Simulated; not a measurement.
Reaction (ligand exchange at the Si–O bond): `OC(=S)O[SiH3]` + `CSCS` → `CSCS[SiH3]` + `OC(O)=S`

Calculated with an electronic-structure code (gas phase, PBE0-D4/def2-TZVP geometries, no zero-point term in ΔE). CBS: MP2 limit from def2 TZ/QZ plus the TZ coupled-cluster correction, frozen cores. DFT in def2-TZVPP. Each species was taken in one conformer, which may not be the lowest.

(1) Is it downhill or uphill in electronic energy at CCSD(T)/CBS, and by how much? (Estimate.)

(2) What do these levels give: PBE-D4, r2SCAN-D4, B2PLYP, MP2/def2-TZVPP, CCSD/def2-TZVPP, CCSD(T)/def2-TZVPP? (Best estimate.)

Largest T1 diagnostic among the species: 0.016.

Results:

(1) The calculation gave: Uphill: ΔE = +36.6 kJ/mol.

(2) The calculation gave: PBE-D4 22.8, r2SCAN-D4 31.6, B2PLYP 41.4, MP2/def2-TZVPP 36.9, CCSD/def2-TZVPP 42.0, CCSD(T)/def2-TZVPP 39.2 kJ/mol.

In def2-TZVPP, CCSD(T) changes the Hartree–Fock value by −15.6 kJ/mol (the triples alone add −2.8 kJ/mol) and MP2 changes it by −17.9 kJ/mol. From PBE to PBE0 (25 % exact exchange), in def2-TZVPP and without D4, ΔE moves by +3.0 kJ/mol. The D4 term adds −5.6 kJ/mol with B3LYP and −3.2 kJ/mol with PBE0; it sums over pairs of atoms, weighted by their polarisabilities, and B3LYP, whose exchange is more repulsive, gets the larger term.

B3LYP here is the variant with VWN-RPA as its local correlation; programs differ in this.

Wall-clock times of runs on species here (6 to 13 atoms): PBE-D4/def2-TZVPP single point (4 runs), 1.1 to 4.3 s each; PBE0-D4/def2-TZVP vibrational analysis (3 runs), 34 s to 3.7 min each. They ran on 2 to 4 threads of Arm Neoverse V1 or Intel Xeon Platinum 8581C (where recorded). Some hosts were shared, so the times are rough. The program was a development build.
